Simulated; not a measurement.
`C[N](C)[GaH2]` + `BN[SiH2]C` → `BN(C)[SiH2]C` + `C[NH][GaH2]` at 700 K and 1 bar (substitution at a C–N bond).

Isolated molecules relaxed with PBE0-D4/def2-TZVP; ΔE leaves out vibrations. CBS: MP2 limit from def2 TZ/QZ plus the TZ coupled-cluster correction, frozen cores. This one scheme is used for every species. For Ga outer-core shells are correlated without core-valence functions, which leaves a few kJ/mol of doubt a bond. Scalar relativity is left out up to krypton. One conformer a species, not always the lowest.

| species | CCSD(T)/CBS energy (Eh) | H − E (kJ/mol) | S (J/(mol·K)) |
| --- | --- | --- | --- |
| `C[N](C)[GaH2]` | -2059.55128 | 327.7 | 440.6 |
| `BN[SiH2]C` | -411.50828 | 322.3 | 454.5 |
| `BN(C)[SiH2]C` | -450.75646 | 412.5 | 509.0 |
| `C[NH][GaH2]` | -2020.30020 | 238.5 | 394.5 |

H − E and S are ideal-gas, rigid-rotor, harmonic terms from PBE0-D4/def2-TZVP, for one conformer and one mirror image of each species. 1 Eh = 2625.50 kJ/mol, R = 8.31446 J/(mol·K).

**Question.** By hand: ΔE, ΔH, ΔS and ΔG.

**Answer.** ΔE = (-450.75646) + (-2020.30020) − (-2059.55128) − (-411.50828) = 0.00290 Eh = 7.6 kJ/mol. Δ(H − E) = 412.5 + 238.5 − 327.7 − 322.3 = 1.0, so ΔH = 8.6 kJ/mol. ΔS = 509.0 + 394.5 − 440.6 − 454.5 = 8.4 J/(mol·K). ΔG = 8.6 − 700 × (8.4)/1000 = 2.7 kJ/mol.

**Question.** By hand: the equilibrium constant, and the temperature at which ΔG would vanish if ΔH and ΔS stayed fixed.

**Answer.** log₁₀ K = −ΔG/(RT ln 10) = -0.2. ΔG = 0 at ΔH/ΔS = 1024 K, though so small a ΔH makes that figure unsure.

TΔS isn't small against ΔH here. The sign of ΔG lies within the doubt. A doubt of 5 kJ/mol in ΔE shifts log₁₀ K by 0.4 here. Other conformers and mirror images would add mixing entropy, several J/(mol·K) or more a flexible species. Modes under 60 cm⁻¹, often nearly free rotors, make the harmonic entropy too high. These are equilibria of isolated gas molecules and say nothing of rates. Largest T1 diagnostic: 0.015 (customary marks: 0.02 for closed shells, 0.045 for open ones).

Wall times of runs on species here (9 to 15 atoms): PBE0-D4/def2-TZVP relaxation (4 runs), 15 to 37 s each; PBE0-D4/def2-TZVP vibrational analysis (4 runs), 68 s to 3.8 min each. They ran on 2 to 4 threads of Arm Neoverse V1 or Arm Neoverse V2 (where recorded). Some hosts were shared, and the program was a development build.
